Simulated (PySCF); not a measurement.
Ions at one geometry of [Y(NC)2]+

PySCF 2.14.0, RKS PBE0, Y def2-SVP with ECP28, N def2-SVP, C def2-SVP; non-relativistic Hamiltonian with scalar-relativistic core potentials where named; density fitting; no spin-orbit coupling; singlets restricted, open shells unrestricted. The geometry is relaxed for charge +1, singlet, vacuum:

```xyz
5

Y     0.0000    0.0000   -0.6817
N     1.7346    0.0000    0.4663
C     2.7123    0.0000    1.1582
N    -1.7346    0.0000    0.4663
C    -2.7123    0.0000    1.1582
```

Energies count from the relaxed state; an electron taken off or put on is at rest in vacuum. Charges and spins are Mulliken's.

| state | energy (eV) | spin squared | charge on Y1 (e) | spin on Y1 (e) | dipole about the centre of mass (D) |
| --- | --- | --- | --- | --- | --- |
| charge +1, singlet, vacuum | 0.00 | 0.00 | 1.50 | 0.00 | 8.26 |
| charge 0, doublet, vacuum | -6.86 | 0.75 | 0.72 | 1.03 | 5.66 |

Q: What does the state charge +2, doublet, vacuum give?

A: energy (eV) 14.88, spin squared 0.77, charge on Y1 (e) 1.78, spin on Y1 (e) 0.00, dipole about the centre of mass (D) 3.49.

With an electron taken off (doublet) the charges change, summed by element, by Y +0.28 e, N +0.11 e, C +0.60 e. The vertical ionisation energy is 14.88 eV, against −ε(HOMO) = 12.90 eV of the relaxed state. The level lies 2.0 eV too high, as is usual for semilocal functionals and global hybrids, which keep a self-interaction error.

With an electron put on (doublet) the charges change, summed by element, by Y -0.77 e, N +0.04 e, C -0.27 e. The vertical electron affinity is 6.86 eV, against −ε(LUMO) = 8.41 eV of the relaxed state.

Open shells may have lower solutions than those found.

Time and hardware: 4 timed runs behind this (inputs of 5 atoms) needed 1.6 to 24 s of wall time each, on 2 threads of Arm Neoverse V2. The hosts were shared with other jobs, which can slow a run.
